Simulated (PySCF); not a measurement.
# Ionisation energy of Ac⁷⁸⁺ by level of theory

Ac⁷⁸⁺ [Ne] 3s1 (2S) → Ac⁷⁹⁺ [Ne] (1S), as a difference of total energies. Calculation: PySCF 2.14, in an uncontracted even-tempered set (16 s from 27 bohr⁻², ratio 2.5; 12 p from 36 bohr⁻², ratio 2.5; 4 d from 130 bohr⁻², ratio 2.7; 4 f from 190 bohr⁻², ratio 2.7); scalar relativity by spin-free X2C-1e. Correlated levels: outer shells: 1s2 frozen; virtual orbitals above 40 to 60 times the deepest correlated orbital energy dropped. The calculations carry no spin-orbit coupling.

| method | ionisation energy (eV) |
| --- | --- |
| UHF | 11210.5 |
| MP2 (outer shells) | 11211.3 |
| SCS-MP2 (outer shells) | 11211.2 |
| CCSD (outer shells) | 11211.3 |
| CCSD(T) (outer shells) | 11211.3 |

Breit and QED terms and the two-electron picture change are absent.

For comparison: 11200 ± 120 eV (theoretical estimate listed by NIST; NIST Atomic Spectra Database, ionization energies).
